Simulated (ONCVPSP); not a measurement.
## Logarithmic derivatives: Es (Z = 99), ONCV

- Element: einsteinium
- Generator: ONCVPSP 4.0.1
- Type: optimised norm-conserving Vanderbilt (ONCV)
- Functional: PBE
- Relativity: fully relativistic
- Frozen core: [Xe] 4f14 5d10
- Valence charge: 21
- Reference configuration: 5f11 6s2 6p6 7s1.5 7p0.5
- Partial waves: 6s+7s: rc 2.00 bohr, ncon 4, nbas 8, qcut 5.6 1/bohr, 2 projectors; 6p+7p: rc 2.75 bohr, ncon 5, nbas 8, qcut 4.1 1/bohr, 2 projectors; d scattering state at 0.15 Ha: rc 2.45 bohr, ncon 3, nbas 6, qcut 3.6 1/bohr, 2 projectors, debl 1.4 Ha; 5f: rc 0.95 bohr, ncon 4, nbas 9, qcut 11.8 1/bohr, 2 projectors, debl 1.2 Ha
- Local potential: polynomial inside 0.60 bohr (lpopt 5, dvloc0 0 Ha)
- Core correction: polynomial model core, fcfact 0.2

Open shells are filled in proportion to 2j + 1.

In the d channel the program set the typed energies aside and used 0.050, 1.450 Ha (j = l + 1/2; the other j can differ).

The phase is arctan(r·R′/R) of the radial function R(r), unwrapped; energies in Ha, scanned from -4 to 5 Ha. A pole is an energy at which the radial function vanishes at the test radius. The pseudo phase is shifted by a multiple of π to meet the all-electron one at the reference energy, and phase errors are pseudo minus all-electron; the curves can meet again beyond the range given. Levels narrower than the energy grid can be missing from the lists of poles.

For each channel, where are the poles, and over which energies does the pseudopotential scatter like the atom?

```json
{"channel": "s", "radius (bohr)": "2.03", "reference energy (Ha)": "-0.17", "poles, all-electron": "-1.82", "poles, pseudo": "-1.82, 4.93", "unbroken range about the reference energy with phases within 0.05 rad": "the whole range", "phase error 1 Ha above the reference energy (rad)": "-0.000"}
{"channel": "p3/2", "radius (bohr)": "2.79", "reference energy (Ha)": "-0.04", "poles, all-electron": "-0.67, 2.63", "poles, pseudo": "-0.67, 0.80, 2.69", "unbroken range about the reference energy with phases within 0.05 rad": "below 0.6", "phase error 1 Ha above the reference energy (rad)": "-3.086"}
{"channel": "p1/2", "radius (bohr)": "2.79", "reference energy (Ha)": "-0.06", "poles, all-electron": "-1.27, 1.96", "poles, pseudo": "-1.27, 1.92, 3.71", "unbroken range about the reference energy with phases within 0.05 rad": "below 2.7", "phase error 1 Ha above the reference energy (rad)": "-0.001"}
{"channel": "d5/2", "radius (bohr)": "2.49", "reference energy (Ha)": "0.05", "poles, all-electron": "0.97", "poles, pseudo": "0.97", "unbroken range about the reference energy with phases within 0.05 rad": "the whole range", "phase error 1 Ha above the reference energy (rad)": "-0.000"}
{"channel": "d3/2", "radius (bohr)": "2.49", "reference energy (Ha)": "0.05", "poles, all-electron": "0.84", "poles, pseudo": "0.84", "unbroken range about the reference energy with phases within 0.05 rad": "the whole range", "phase error 1 Ha above the reference energy (rad)": "-0.000"}
{"channel": "f7/2", "radius (bohr)": "0.97", "reference energy (Ha)": "-0.17", "poles, all-electron": "none", "poles, pseudo": "none", "unbroken range about the reference energy with phases within 0.05 rad": "the whole range", "phase error 1 Ha above the reference energy (rad)": "+0.000"}
{"channel": "f5/2", "radius (bohr)": "0.97", "reference energy (Ha)": "-0.23", "poles, all-electron": "none", "poles, pseudo": "none", "unbroken range about the reference energy with phases within 0.05 rad": "the whole range", "phase error 1 Ha above the reference energy (rad)": "+0.000"}
```

Note: ghosts flagged at negative energy: s at -1323.7 eV, s at -164.1 eV, p3/2 at -805.1 eV, d5/2 at -374.3 eV, p1/2 at -701.4 eV and 1 more; GHOST(+) flagged for p3/2 at 21.9 eV. A true bound ghost makes a file unfit for plane-wave use.

Phases in the f5/2 channel:

```csv
E (Ha),all-electron,pseudo
-3.98,0.699,0.699
-3.50,0.557,0.557
-3.02,0.372,0.372
-2.54,0.139,0.139
-2.06,-0.132,-0.131
-1.58,-0.406,-0.406
-1.10,-0.649,-0.649
-0.62,-0.844,-0.844
-0.14,-0.994,-0.994
0.34,-1.109,-1.109
0.82,-1.198,-1.198
1.30,-1.268,-1.268
1.78,-1.325,-1.325
2.26,-1.372,-1.372
2.74,-1.412,-1.412
3.22,-1.446,-1.446
3.70,-1.476,-1.476
4.18,-1.503,-1.503
4.66,-1.527,-1.527
```

The ONCVPSP run behind this took 11 s of wall time on one thread (processor not recorded).
